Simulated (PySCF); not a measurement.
**HAt: one state, many levels of theory**

State: ¹Σ⁺ (singlet), closed shell. Set-up: H def2-SVPD, At def2-SVPD with ECP60; scalar-relativistic core potentials (PySCF 2.14). De refers to H + At in their high-spin ground configurations, without counterpoise correction. A positive dipole means H(−)At(+).

```json
{"Level": "RHF", "Re (Å)": "1.690", "ωe (cm⁻¹)": "2276", "De (eV)": "1.92", "μ (D)": "-0.14"}
{"Level": "RHF-MP2", "Re (Å)": "1.695", "ωe (cm⁻¹)": "2207", "De (eV)": "2.83", "μ (D)": "n/a"}
{"Level": "RHF-SCS-MP2", "Re (Å)": "1.699", "ωe (cm⁻¹)": "2188", "De (eV)": "2.86", "μ (D)": "n/a"}
{"Level": "RHF-CCSD", "Re (Å)": "1.704", "ωe (cm⁻¹)": "2142", "De (eV)": "2.91", "μ (D)": "n/a"}
{"Level": "RHF-CCSD(T)", "Re (Å)": "1.706", "ωe (cm⁻¹)": "2129", "De (eV)": "2.96", "μ (D)": "n/a"}
{"Level": "PBE", "Re (Å)": "1.724", "ωe (cm⁻¹)": "2089", "De (eV)": "3.12", "μ (D)": "-0.05"}
{"Level": "PBEsol", "Re (Å)": "1.721", "ωe (cm⁻¹)": "2102", "De (eV)": "3.31", "μ (D)": "-0.10"}
{"Level": "r²SCAN", "Re (Å)": "1.710", "ωe (cm⁻¹)": "2151", "De (eV)": "3.07", "μ (D)": "-0.09"}
{"Level": "PBE0", "Re (Å)": "1.706", "ωe (cm⁻¹)": "2173", "De (eV)": "3.02", "μ (D)": "-0.09"}
{"Level": "M06", "Re (Å)": "1.723", "ωe (cm⁻¹)": "2124", "De (eV)": "3.13", "μ (D)": "0.07"}
{"Level": "HSE06", "Re (Å)": "1.709", "ωe (cm⁻¹)": "2161", "De (eV)": "3.02", "μ (D)": "-0.07"}
{"Level": "B2PLYP", "Re (Å)": "1.706", "ωe (cm⁻¹)": "2161", "De (eV)": "2.99", "μ (D)": "-0.09"}
```

Problem. Which functional lies closest to RHF-CCSD(T) in De, which farthest, and by how much do they differ from it?

Solution. Closest is B2PLYP (+0.0 pm in Re, +1.5 % in ωe, +0.03 eV in De against RHF-CCSD(T) in the same basis), farthest PBEsol (+1.5 pm in Re, -1.3 % in ωe, +0.35 eV in De). CCSD(T) converges more slowly with the basis than the functionals do and binds too weakly in this one, so the order can change at the basis-set limit.

Problem. What does a quarter of exact exchange do here, going from PBE to PBE0?

Solution. PBE0 less PBE: -1.8 pm in Re, +4.0 % in ωe, -0.10 eV in De. Exact exchange removes part of the self-interaction that spreads semilocal densities, and in most molecules shortens and stiffens the bond and lowers De.

Problem. What does second-order correlation do here, going from RHF to RHF-MP2?

Solution. RHF-MP2 less RHF: +0.5 pm in Re, -3.0 % in ωe, +0.91 eV in De. Correlation nearly always deepens the well. The bond lengthens, as in strong covalent bonds, where excitations into antibonding orbitals dominate.

Correlated steps freeze 4 core orbitals. Correlated levels converge slowly with the basis: in double zeta they bind strong bonds too weakly, by up to about 1 eV, and carry superposition errors of some tenths. Spin–orbit coupling is left out, which matters for elements this heavy, above all for dissociation energies. Where the molecule has an RHF reference, its open-shell atoms are computed with UHF. B2PLYP dipoles, levels and charges come from its SCF part alone.
